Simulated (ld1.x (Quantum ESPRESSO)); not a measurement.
**PBE ultrasoft dataset for Zn (Z = 30), fully relativistic all-electron reference.**

Zn (Z = 30), ultrasoft, made with ld1.x (Quantum ESPRESSO) 7.5 (PBE, fully relativistic). Core [Ar], reference 3d10 4s1 4p1. Waves: 4s (bound): rcut 1.40, rcutus 1.90 bohr; 4s channel at 3.05 Ry: rcut 1.40, rcutus 1.90 bohr; 4p (bound): rcut 1.90, rcutus 2.00 bohr; 4p channel at 0.25 Ry: rcut 1.90, rcutus 2.00 bohr; 3d (bound): rcut 0.95, rcutus 1.30 bohr; 3d channel at 0.5 Ry: rcut 0.95, rcutus 1.30 bohr. Local part: all-electron potential smoothed inside 1.65 bohr (lloc = -2). Core correction: a·sin(br)/r model core inside 0.65 bohr. Augmentation charge: built from norm-conserving waves at rcut, not smoothed further.

Open shells are filled in proportion to 2j + 1 (rel_dist='average').

Estimate the cutoffs (Ry, on a coarse ladder) from which the occupation-weighted sum of valence levels, in a spherical-Bessel basis at the reference potential, stays within 10 and 1 mRy of its value at 400 Ry.

80 Ry and 120 Ry.

Does the potential have ghost states?

No extra level below or beside the all-electron valence levels (s, p1/2, p3/2, d3/2, d5/2, f tested).

Is the overlap operator S = 1 + Σ q|β⟩⟨β| positive definite (Bessel basis up to 400 Ry)?

Yes: its lowest eigenvalue is 0.34 (p3/2 channel).

Which valence shell sets the plane-wave cutoff?

3d: its level needs 80 Ry to come within 1 mRy, against 10 Ry for 4s.

Tests: 3d10 4s2 4p0; 3d10 4s1 4p0; 3d10 4s0 4p0; 3d9 4s2 4p1; 3d10 4s0 4p1; 3d10 4s1.5 4p0; 3d9 4s2 4p0. Which has the largest error in its energy relative to the reference configuration, and how large is it?

3d9 4s2 4p1, with -194 meV (all-electron minus pseudo) on +7.16 eV.

Cost: the calculation behind this took 3.3 s on one thread (processor not recorded).
